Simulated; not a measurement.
`B[SiH](C)Cl` + HBr → `C[SiH](Cl)Br` + BH₃ at 500 K and 1 bar (cleavage of the Si–B bond).

Computed with an electronic-structure code on PBE0-D4/def2-TZVP structures; ΔE is electronic, products minus reactants. CBS: MP2 limit from def2 TZ/QZ plus the TZ coupled-cluster correction, frozen cores. This one scheme is used for every species. For Br outer-core shells are correlated without core-valence functions, which leaves a few kJ/mol of doubt a bond. Scalar relativity is left out up to krypton.

```
       species  CCSD(T)/CBS energy (Eh)  H − E (kJ/mol)  S (J/(mol·K))
 `B[SiH](C)Cl`               -815.33808           222.2          405.5
           HBr              -2573.91920            30.5          213.7
`C[SiH](Cl)Br`              -3362.75163           167.5          394.9
           BH₃                -26.55200            86.8          208.8
```

H − E and S are ideal-gas, rigid-rotor, harmonic terms from PBE0-D4/def2-TZVP, for one conformer and one mirror image of each species. 1 Eh = 2625.50 kJ/mol, R = 8.31446 J/(mol·K).

By hand: ΔE, ΔH, ΔS and ΔG.

ΔE = (-3362.75163) + (-26.55200) − (-815.33808) − (-2573.91920) = -0.04635 Eh = -121.7 kJ/mol. Δ(H − E) = 167.5 + 86.8 − 222.2 − 30.5 = 1.6, so ΔH = -120.1 kJ/mol. ΔS = 394.9 + 208.8 − 405.5 − 213.7 = -15.5 J/(mol·K). ΔG = -120.1 − 500 × (-15.5)/1000 = -112.3 kJ/mol.

By hand: the equilibrium constant, and the temperature at which ΔG would vanish if ΔH and ΔS stayed fixed.

log₁₀ K = −ΔG/(RT ln 10) = 11.7. ΔG = 0 at ΔH/ΔS = 7748 K, far beyond where these terms or the molecules hold.

ΔH outweighs TΔS. A doubt of 5 kJ/mol in ΔE shifts log₁₀ K by 0.5 here. Other conformers and mirror images would add mixing entropy, several J/(mol·K) or more a flexible species. These are equilibria of isolated gas molecules and say nothing of rates. Largest T1 diagnostic: 0.010 (customary marks: 0.02 for closed shells, 0.045 for open ones).

Wall-clock times of runs on species here (2 to 10 atoms): PBE0-D4/def2-TZVP relaxation (4 runs), 2 to 86 s each; PBE0-D4/def2-TZVP vibrational analysis (4 runs), 3.5 s to 2.7 min each. They ran on 2 to 4 threads of various AMD EPYC, Arm Neoverse and Intel Xeon processors (where recorded). Some hosts were shared with other jobs. The program was a development build.
